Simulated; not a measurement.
Bk II, configuration [Rn] 5f9.25 7s0.75 (fractional occupations, a model configuration).

Calculated with a radial shooting solver on a logarithmic mesh with Libxc functionals: Dirac Kohn-Sham, B86b exchange with PBE correlation, spin-unpolarised, spherical densities, finite nucleus; open shells fill j = l - 1/2 first; Fermi nuclear charge, rms radius 5.82 fm (estimated from 0.836 A^(1/3) + 0.57 fm).

Energy parts (hartree):
| part | energy |
|---|---|
| total | -32200.8856 |
| kinetic | 40601.9984 |
| electron-nucleus | -84179.7439 |
| Hartree | 11907.5035 |
| exchange-correlation | -530.6437 |

Orbitals (lengths in bohr, moments of r in powers of bohr; <r^-3> diverges for s and p1/2; r(90%) holds 90 % of the orbital's charge):
[
 {"orbital": "1s1/2", "occ.": "2", "eigenvalue (hartree)": "-4840.358", "<r^-3>": "-", "<r^2>": "0.0002249", "r(90%)": "0.0235"},
 {"orbital": "2s1/2", "occ.": "2", "eigenvalue (hartree)": "-922.7808", "<r^-3>": "-", "<r^2>": "0.003282", "r(90%)": "0.0827"},
 {"orbital": "2p1/2", "occ.": "2", "eigenvalue (hartree)": "-892.6559", "<r^-3>": "-", "<r^2>": "0.002229", "r(90%)": "0.0712"},
 {"orbital": "2p3/2", "occ.": "4", "eigenvalue (hartree)": "-709.0255", "<r^-3>": "42910", "<r^2>": "0.003388", "r(90%)": "0.0857"},
 {"orbital": "3s1/2", "occ.": "2", "eigenvalue (hartree)": "-236.9461", "<r^-3>": "-", "<r^2>": "0.02127", "r(90%)": "0.201"},
 {"orbital": "3p1/2", "occ.": "2", "eigenvalue (hartree)": "-222.9260", "<r^-3>": "-", "<r^2>": "0.01897", "r(90%)": "0.193"},
 {"orbital": "3p3/2", "occ.": "4", "eigenvalue (hartree)": "-180.0299", "<r^-3>": "10900", "<r^2>": "0.02503", "r(90%)": "0.220"},
 {"orbital": "3d3/2", "occ.": "4", "eigenvalue (hartree)": "-157.7877", "<r^-3>": "1950", "<r^2>": "0.01865", "r(90%)": "0.196"},
 {"orbital": "3d5/2", "occ.": "6", "eigenvalue (hartree)": "-149.3585", "<r^-3>": "1452", "<r^2>": "0.02024", "r(90%)": "0.203"},
 {"orbital": "4s1/2", "occ.": "2", "eigenvalue (hartree)": "-62.29504", "<r^-3>": "-", "<r^2>": "0.09751", "r(90%)": "0.421"},
 {"orbital": "4p1/2", "occ.": "2", "eigenvalue (hartree)": "-55.81583", "<r^-3>": "-", "<r^2>": "0.09650", "r(90%)": "0.422"},
 {"orbital": "4p3/2", "occ.": "4", "eigenvalue (hartree)": "-44.33685", "<r^-3>": "2961", "<r^2>": "0.1228", "r(90%)": "0.474"},
 {"orbital": "4d3/2", "occ.": "4", "eigenvalue (hartree)": "-34.03515", "<r^-3>": "503.0", "<r^2>": "0.1205", "r(90%)": "0.478"},
 {"orbital": "4d5/2", "occ.": "6", "eigenvalue (hartree)": "-31.96450", "<r^-3>": "363.8", "<r^2>": "0.1286", "r(90%)": "0.494"},
 {"orbital": "4f5/2", "occ.": "6", "eigenvalue (hartree)": "-18.39723", "<r^-3>": "92.81", "<r^2>": "0.1186", "r(90%)": "0.491"},
 {"orbital": "4f7/2", "occ.": "8", "eigenvalue (hartree)": "-17.83392", "<r^-3>": "86.22", "<r^2>": "0.1224", "r(90%)": "0.499"},
 {"orbital": "5s1/2", "occ.": "2", "eigenvalue (hartree)": "-14.23320", "<r^-3>": "-", "<r^2>": "0.4056", "r(90%)": "0.849"},
 {"orbital": "5p1/2", "occ.": "2", "eigenvalue (hartree)": "-11.60808", "<r^-3>": "-", "<r^2>": "0.4349", "r(90%)": "0.885"},
 {"orbital": "5p3/2", "occ.": "4", "eigenvalue (hartree)": "-8.72559", "<r^-3>": "739.4", "<r^2>": "0.5540", "r(90%)": "0.999"},
 {"orbital": "5d3/2", "occ.": "4", "eigenvalue (hartree)": "-4.87033", "<r^-3>": "106.3", "<r^2>": "0.6821", "r(90%)": "1.13"},
 {"orbital": "5d5/2", "occ.": "6", "eigenvalue (hartree)": "-4.44180", "<r^-3>": "75.46", "<r^2>": "0.7325", "r(90%)": "1.17"},
 {"orbital": "6s1/2", "occ.": "2", "eigenvalue (hartree)": "-2.17586", "<r^-3>": "-", "<r^2>": "2.002", "r(90%)": "1.91"},
 {"orbital": "6p1/2", "occ.": "2", "eigenvalue (hartree)": "-1.41255", "<r^-3>": "-", "<r^2>": "2.532", "r(90%)": "2.17"},
 {"orbital": "6p3/2", "occ.": "4", "eigenvalue (hartree)": "-0.97493", "<r^-3>": "103.7", "<r^2>": "3.562", "r(90%)": "2.59"},
 {"orbital": "5f5/2", "occ.": "6", "eigenvalue (hartree)": "-0.34445", "<r^-3>": "9.172", "<r^2>": "1.943", "r(90%)": "2.03"},
 {"orbital": "7s1/2", "occ.": "0.75", "eigenvalue (hartree)": "-0.32714", "<r^-3>": "-", "<r^2>": "15.22", "r(90%)": "5.35"},
 {"orbital": "5f7/2", "occ.": "3.25", "eigenvalue (hartree)": "-0.29217", "<r^-3>": "8.135", "<r^2>": "2.156", "r(90%)": "2.15"},
 {"orbital": "6d3/2", "occ.": "0", "eigenvalue (hartree)": "-0.23609", "<r^-3>": "5.181", "<r^2>": "10.91", "r(90%)": "4.79"},
 {"orbital": "6d5/2", "occ.": "0", "eigenvalue (hartree)": "-0.21644", "<r^-3>": "3.323", "<r^2>": "12.47", "r(90%)": "5.12"},
 {"orbital": "7p1/2", "occ.": "0", "eigenvalue (hartree)": "-0.20746", "<r^-3>": "-", "<r^2>": "24.00", "r(90%)": "6.76"},
 {"orbital": "7p3/2", "occ.": "0", "eigenvalue (hartree)": "-0.17219", "<r^-3>": "8.948", "<r^2>": "31.88", "r(90%)": "7.74"}
]

The highest occupied level is 5f7/2 at -7.950 eV. The density falls to 0.001 e/bohr^3 at r = 4.34 bohr.

Cost: the calculation behind this took 0.36 s (wall time) on one thread (processor not recorded).
